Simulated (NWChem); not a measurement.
```tsv
	SMILES	formula	geometry optimised at
A	[F][Ti]([I])([F])[F]	TiIF3	PBE-D3(BJ)/def2-SVP
B	C(=C)C#CC	C5H6	PBE0/def2-SVP
C	[OH][Ti]([OH])([F])[F]	TiH2O2F2	PBE-D3(BJ)/def2-SVP
D	CN1C=C[SiH2]1	C3H7NSi	PBE0/def2-SVP
```

### Question
Rank by dipole moment, lowest first, as NWChem gives it at LC-wPBE (HJS exchange hole, range parameter 0.4 per bohr)/def2-SVP; def2 core potentials past Kr. Flexible species stand in one conformer each, which need not be the lowest.

### Answer
A (0.16 D), B (0.58 D), D (1.06 D), C (3.31 D)
